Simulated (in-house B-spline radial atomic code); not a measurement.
## Og: [Rn] 5f14 6d10 7s2 7p6

Level of theory: Dirac-Kohn-Sham CAM-B3LYP, spherical fractional occupations, Fermi nucleus of rms radius 6.13519 fm; calculated with a B-spline radial code for spherical atoms.

Effective charges: Z_r = [3n² - l(l+1)]/(2<r>) from the radius, Z_e = n√(-2ε) from the energy, and Slater's rules. Values are occupation-weighted means over j. An effective charge above Z reflects the relativistic contraction of the inner shells.

| shell | electrons | ε (eV) | <r> (bohr) | Z_r | Z_e | Slater |
| --- | --- | --- | --- | --- | --- | --- |
| 1s | 2 | -221790 | 0.008826 | 169.95 | 127.68 | 117.70 |
| 2s | 2 | -46372 | 0.03612 | 166.10 | 116.76 | 113.85 |
| 2p | 6 | -35615 | 0.0371 | 134.79 | 102.33 | 113.85 |
| 3s | 2 | -12617 | 0.09677 | 139.51 | 91.36 | 106.75 |
| 3p | 6 | -9710.4 | 0.106 | 117.93 | 80.15 | 106.75 |
| 3d | 10 | -7326.5 | 0.1015 | 103.45 | 69.62 | 96.85 |
| 4s | 2 | -3727 | 0.2079 | 115.44 | 66.20 | 90.25 |
| 4p | 6 | -2769.2 | 0.2335 | 98.48 | 57.07 | 90.25 |
| 4d | 10 | -1910.7 | 0.247 | 85.02 | 47.40 | 78.85 |
| 4f | 14 | -1280 | 0.2337 | 77.04 | 38.80 | 67.45 |
| 5s | 2 | -1036.1 | 0.4081 | 91.89 | 43.63 | 60.35 |
| 5p | 6 | -706.77 | 0.4704 | 77.59 | 36.04 | 60.35 |
| 5d | 10 | -397.21 | 0.5369 | 64.25 | 27.02 | 46.85 |
| 6s | 2 | -225.67 | 0.8073 | 66.89 | 24.44 | 28.35 |
| 5f | 14 | -157.53 | 0.6143 | 51.28 | 17.01 | 35.45 |
| 6p | 6 | -127.47 | 0.9868 | 53.71 | 18.37 | 28.35 |
| 6d | 10 | -38.74 | 1.311 | 38.89 | 10.12 | 14.85 |
| 7s | 2 | -30.887 | 1.824 | 40.30 | 10.55 | 8.25 |
| 7p | 6 | -10.918 | 2.669 | 27.16 | 6.27 | 8.25 |

The least bound orbital is 7p3/2 at -7.545 eV, and it is also the most diffuse (<r> = 2.964 bohr).

Spin-orbit splittings of the orbital energies (j = l + 1/2 above j = l - 1/2 when positive): 2p 14780 eV, 3p 3611 eV, 3d 570 eV, 4p 1049 eV, 4d 158.4 eV, 4f 47.31 eV, 5p 312 eV, 5d 42.38 eV, 5f 9.855 eV, 6p 75.14 eV, 6d 7.081 eV, 7p 10.12 eV.

The run behind this took 19 s (wall time) on one thread (processor not recorded).
